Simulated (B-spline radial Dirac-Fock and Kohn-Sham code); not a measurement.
# Radiative decay of the 1s hole in Md

System: neutral mendelevium, [Rn] 5f13 6d2 (not the ground configuration).

Level of theory: independent-particle radiative and Coulomb Auger rates from relativistic LDA hole-state orbitals, with Dirac-Fock energies; a radial atomic solver.

| line | multipole | energy (eV) | rate (s⁻¹) | share (%) |
| --- | --- | --- | --- | --- |
| K-L1 | M1 | 117124.7 | 4.74e+14 | 0.237 |
| Kα2 (K-L2) | E1 | 118083.9 | 6.11e+16 | 30.5 |
| Kα1 (K-L3) | E1 | 124166.5 | 9.31e+16 | 46.6 |
| K-M1 | M1 | 138075.5 | 1.53e+14 | 0.0767 |
| Kβ3 (K-M2) | E1 | 138513.0 | 1.08e+16 | 5.38 |
| Kβ1 (K-M3) | E1 | 139959.4 | 2.17e+16 | 10.9 |
| Kβ5'' (K-M4) | E2 | 140630.4 | 4.67e+14 | 0.233 |
| Kβ5' (K-M5) | E2 | 140903.1 | 5.01e+14 | 0.251 |
| K-N1 | M1 | 143492.0 | 4.64e+13 | 0.0232 |
| Kβ2'' (K-N2) | E1 | 143695.7 | 2.76e+15 | 1.38 |
| Kβ2' (K-N3) | E1 | 144093.3 | 5.90e+15 | 2.95 |
| K-N4 | E2 | 144412.1 | 1.47e+14 | 0.0735 |
| K-N5 | E2 | 144482.3 | 1.59e+14 | 0.0795 |
| K-O2 | E1 | 145132.6 | 7.26e+14 | 0.363 |
| K-O3 | E1 | 145234.4 | 1.54e+15 | 0.771 |
| K-O4 | E2 | 145361.3 | 3.46e+13 | 0.0173 |
| K-O5 | E2 | 145376.6 | 3.69e+13 | 0.0185 |
| K-P2 | E1 | 145483.3 | 1.22e+14 | 0.0609 |
| K-P3 | E1 | 145499.3 | 2.17e+14 | 0.109 |

The listed lines hold 100.0 % of the radiative rate. The radiative width is 132 eV in the length form and 135 eV in the velocity form; the two differ because the transition energies are not eigenvalue differences of the potential that gave the orbitals. Kα2/Kα1 is 0.656 and Kβ/Kα is 0.294.

Values without a named source are computed, but for edge energies of neutral atoms, which are taken from tables.
